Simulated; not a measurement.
Lr+, 102 electrons, occupied as [Rn] 5f14 7s2. Calculated with a radial shooting solver on a logarithmic mesh with Libxc functionals: scalar-relativistic Kohn-Sham, LDA (Slater exchange, Perdew-Wang correlation), spin-polarised, spherical densities, point nucleus. Some entries of the table are withheld. Estimate them.

orbital  occ.  eigenvalue (Ry)  <r^2> (bohr^2)
1s          2        -11336.91       0.0001857
2s          2        -2218.702        0.002734
2p          6        -1751.476        0.002642
3s          2        -579.8727         0.01762
3p          6        -453.6111         0.02001
3d         10        -364.1823         0.01686
4s          2        -157.4054         0.07954
4p          6        -116.4515             (1)
4d         10        -82.39175          0.1044
4f         14        -48.59199             (2)
5s          2        -37.33918          0.3187
5p          6        -24.05422          0.4180
5d         10        -12.20304             (3)
6s          2         -5.83935           1.528
6p          6         -2.79716           2.549
5f         14         -1.46411           1.197
7s          2         -0.86538           11.10

Answer. 
(1) 4p <r^2> (bohr^2): 0.09672
(2) 4f <r^2> (bohr^2): 0.09729
(3) 5d <r^2> (bohr^2): 0.5597

Cost: the calculation behind this took 0.5 s of wall time on one thread (processor not recorded).
